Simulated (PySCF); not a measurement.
Al(H)2(F)(HNMe2) (C2H9AlFN), SMILES CNC.[AlH2][F] (of its parts, which are bonded in the computed structure), neutral, multiplicity 1.

Geometry optimised at PBE0-D3(BJ)/def2-SVP.

Two levels are set side by side: PBE/def2-TZVP (PySCF) and CAM-B3LYP/def2-TZVP (PySCF). Same geometry, gas phase. Differences are taken from unrounded values.

```
quantity                     CAM-B3LYP    PBE  PBE minus CAM-B3LYP
---------------------------  ---------  -----  -------------------
orbital gap (eV)                 10.03   5.64                -4.39
highest occupied level (eV)      -8.95  -6.21                 2.74
lowest empty level (eV)           1.08  -0.57                -1.65
dipole moment (D)                 5.61   5.46                -0.14
mean polarisability (bohr³)       59.3   62.6                  3.3
```

PBE's occupied levels lie high since its potential decays too fast outside the molecule; exact exchange lowers them and widens the gap. Loosely held outer electrons make PBE densities more polarisable. Differences between two approximate levels are no errors against the true value.

Rough cost on one machine, each run with all the roots and properties that it gave: CAM-B3LYP against PBE within a factor of 2.
